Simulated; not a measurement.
The same molecule with X = S, Se, Te. PBE0-D4/def2-TZVP geometries, multiplicity 1. Each molecule was computed in one conformer, which needn't be the lowest.

Elements past krypton have def2 core potentials. Scalar relativity is left out up to krypton.

```tsv
X	molecule	mean X–C bond length / Å	mean X–H bond length / Å	LUMO energy (ωB97M-V/def2-TZVPP) / eV	HOMO energy (PBE/def2-TZVPP) / eV	HOMO–LUMO gap (ωB97M-V/def2-TZVPP) / eV
S	`FC#CS`	1.683	1.346	1.92	-5.66	10.92
Te	`FC#C[TeH]`	2.019	1.660	0.89	-5.32	9.33
```

**Question.** Give the row for X = Se, `FC#C[SeH]`. (Estimate.)

**Answer.** The calculation gave: 
```tsv
X	molecule	mean X–C bond length / Å	mean X–H bond length / Å	LUMO energy (ωB97M-V/def2-TZVPP) / eV	HOMO energy (PBE/def2-TZVPP) / eV	HOMO–LUMO gap (ωB97M-V/def2-TZVPP) / eV
Se	`FC#C[SeH]`	1.826	1.472	1.62	-5.57	10.47
```

From S to Te the mean X–C bond length rises at each step, by 0.336 Å in all; the mean X–H bond length rises at each step, by 0.314 Å in all; the LUMO energy (ωB97M-V/def2-TZVPP) falls at each step, by 1.03 eV in all; the HOMO energy (PBE/def2-TZVPP) rises at each step, by 0.34 eV in all; the HOMO–LUMO gap (ωB97M-V/def2-TZVPP) falls at each step, by 1.59 eV in all. Bonds lengthen as the atom grows down the group.

Spin–orbit coupling is left out; it splits and shifts lone-pair levels of the heavy atoms by tenths of an eV.

Positive LUMOs are unbound, so they and the gaps depend on the basis.

Wall-clock times of runs on species here (5 atoms): PBE0-D4/def2-TZVPP single point (3 runs), 1.2 to 2.2 s each; B97M-V/def2-TZVPP single point (3 runs), 3.7 to 7 s each; PBE0-D4/def2-TZVP relaxation (3 runs), 11 to 23 s each; PBE0-D4/def2-TZVP vibrational analysis (3 runs), 33 to 65 s each. They ran on 2 threads of Arm Neoverse V1 or Arm Neoverse V2. The hosts were shared, so the times are rough. The program was a development build.
